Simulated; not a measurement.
Molecular dynamics of C2H10AlBSSi

Input:

```yaml
crystal:
  periodic: [false, false, false]
  atoms:
    - { symbol: B, position_ang: [-1.550131, -1.347406, 1.146659] }
    - { symbol: Al, position_ang: [0.451512, -1.493895, 1.325553] }
    - { symbol: Si, position_ang: [1.928467, -0.198177, 0.110304] }
    - { symbol: C, position_ang: [1.190931, 1.256341, -0.872316] }
    - { symbol: S, position_ang: [-0.166501, 0.836564, -2.04934] }
    - { symbol: C, position_ang: [-1.520115, 0.764068, -0.851957] }
    - { symbol: H, position_ang: [-2.19645, -0.675134, 1.860895] }
    - { symbol: H, position_ang: [-2.178042, -2.051651, 0.447169] }
    - { symbol: H, position_ang: [1.060614, -2.477965, 2.291996] }
    - { symbol: H, position_ang: [2.958204, 0.401774, 0.939005] }
    - { symbol: H, position_ang: [2.652036, -0.986687, -0.868803] }
    - { symbol: H, position_ang: [1.982021, 1.711596, -1.488606] }
    - { symbol: H, position_ang: [0.835302, 2.052399, -0.197651] }
    - { symbol: H, position_ang: [-2.470498, 0.593535, -1.379538] }
    - { symbol: H, position_ang: [-1.390179, -0.087469, -0.126291] }
    - { symbol: H, position_ang: [-1.610272, 1.67951, -0.242879] }
basis:
  gaussian: { orbitals: STO-3G }
hamiltonian:
  xc: b3lyp
  dispersion: d4
md:
  timestep: 0.5
  n_steps: 143
  ensemble: nvt_nose_hoover
  temperature: 200.0
  initial_velocities: maxwell_boltzmann
  seed: 66974
```

Launched with:

```bash
$ dft run input.yaml --threads 1 --pin off --max-ram 2048MiB --backend cpu --events-out ev --progress --plain --runs-dir out
```

It starts from a relaxed structure.

Output, in part (step lines, the closing report, with atoms numbered from 0):

```
md step     0: t =     0.00 fs  T =   200.0 K  F+E_penalty+E_count = -27899.12337652 eV  E_kin = 0.361928 eV  conserved = -27898.76144852 eV  (23 SCF iters)
[... lines left out ...]
Total energy: -27898.95979726 eV, -1025.2678619552 hartree
Atom 0 at    -1.519639    -1.213038     1.428157 Å, force    -0.279724     0.013874    -0.376567 eV/Å
Atom 1 at     0.446094    -1.618395     1.168705 Å, force    -0.279572     0.049815     0.079707 eV/Å
Atom 2 at     1.887100    -0.115955     0.173630 Å, force     0.550077    -0.587698     0.114435 eV/Å
Atom 3 at     1.200228     1.279523    -0.882339 Å, force    -1.220045     0.297401     1.329910 eV/Å
Atom 4 at    -0.129655     0.797853    -2.061411 Å, force    -0.098552     0.149556    -0.331459 eV/Å
Atom 5 at    -1.530086     0.753755    -0.925523 Å, force    -1.090146    -0.180846     0.580062 eV/Å
Atom 6 at    -1.799512    -0.375953     2.206318 Å, force    -0.067297    -0.031476     0.041836 eV/Å
Atom 7 at    -2.470496    -1.736465     0.934359 Å, force     0.517657     0.095903     0.198732 eV/Å
Atom 8 at     1.068758    -2.805165     1.852903 Å, force     0.053448    -0.059713    -0.046266 eV/Å
Atom 9 at     2.604941     0.541833     1.252485 Å, force     0.073255     0.040448    -0.087092 eV/Å
Atom 10 at     2.914905    -0.747683    -0.641358 Å, force    -0.097288     0.010528     0.138604 eV/Å
Atom 11 at     1.981484     1.745972    -1.462562 Å, force     0.606483     0.338786    -0.507488 eV/Å
Atom 12 at     0.823107     2.056606    -0.165921 Å, force     0.074515    -0.291309    -0.777526 eV/Å
Atom 13 at    -2.497272     0.572706    -1.442118 Å, force     0.571909     0.049215    -0.294435 eV/Å
Atom 14 at    -1.479050    -0.078135    -0.178398 Å, force     0.300172    -0.068671     0.049245 eV/Å
Atom 15 at    -1.697424     1.664728    -0.325265 Å, force     0.385108     0.174188    -0.111697 eV/Å
Dipole moment:    -0.017719    -0.007148     0.043231 e Å
```

The steps, from the saved trajectory:

| time (fs) | T (K) | potential energy less start (eV) | conserved less start (meV/atom) |
| --- | --- | --- | --- |
| 0 | 200 | 0.000 | 0.00 |
| 2 | 151 | 0.090 | 0.10 |
| 4 | 135 | 0.118 | 0.06 |
| 6 | 113 | 0.158 | 0.06 |
| 8 | 95 | 0.193 | 0.11 |
| 10 | 126 | 0.135 | 0.02 |
| 12 | 97 | 0.190 | 0.10 |
| 14 | 102 | 0.180 | 0.05 |
| 16 | 94 | 0.194 | 0.08 |
| 18 | 101 | 0.182 | 0.08 |
| 20 | 129 | 0.133 | 0.04 |
| 22 | 120 | 0.149 | 0.08 |
| 24 | 120 | 0.150 | 0.04 |
| 26 | 90 | 0.207 | 0.10 |
| 28 | 102 | 0.185 | 0.06 |
| 30 | 103 | 0.183 | 0.07 |
| 32 | 108 | 0.177 | 0.08 |
| 34 | 119 | 0.157 | 0.03 |
| 36 | 83 | 0.224 | 0.12 |
| 38 | 111 | 0.174 | 0.04 |
| 40 | 100 | 0.195 | 0.08 |
| 42 | 104 | 0.188 | 0.08 |
| 44 | 121 | 0.159 | 0.03 |
| 46 | 83 | 0.230 | 0.12 |
| 48 | 110 | 0.183 | 0.04 |
| 50 | 103 | 0.198 | 0.09 |
| 52 | 111 | 0.185 | 0.08 |
| 54 | 124 | 0.163 | 0.04 |
| 56 | 96 | 0.217 | 0.10 |
| 58 | 105 | 0.201 | 0.05 |
| 60 | 86 | 0.238 | 0.09 |
| 62 | 92 | 0.230 | 0.07 |
| 64 | 93 | 0.229 | 0.08 |
| 66 | 95 | 0.228 | 0.08 |
| 68 | 107 | 0.208 | 0.06 |
| 70 | 108 | 0.209 | 0.10 |

All steps were run. The conserved energy stayed within 0.13 meV per atom of its start (net change 0.056 meV per atom), so the integration is sound. The mean temperature of the second half is 49 % below the set value. A run of 0.071 ps of so small a system gives no equilibrium averages. Limits of this set-up: minimal basis.

The same pairs are bonded in the first frame and the last. Pairs count as bonded within 1.25 times the sum of covalent radii (0.12 Å more for H–H).

Last frame:

```xyz
16
Properties=species:S:1:pos:R:3
B -1.520 -1.213 1.428
Al 0.446 -1.618 1.169
Si 1.887 -0.116 0.174
C 1.200 1.280 -0.882
S -0.130 0.798 -2.061
C -1.530 0.754 -0.925
H -1.800 -0.376 2.206
H -2.470 -1.736 0.934
H 1.069 -2.805 1.853
H 2.605 0.542 1.252
H 2.915 -0.748 -0.641
H 1.982 1.746 -1.463
H 0.823 2.057 -0.166
H -2.497 0.573 -1.442
H -1.479 -0.078 -0.178
H -1.697 1.665 -0.325
```

Run time: 8.6 min on 1 thread of Arm Neoverse V2, on a shared host, peak memory 0.14 GiB.
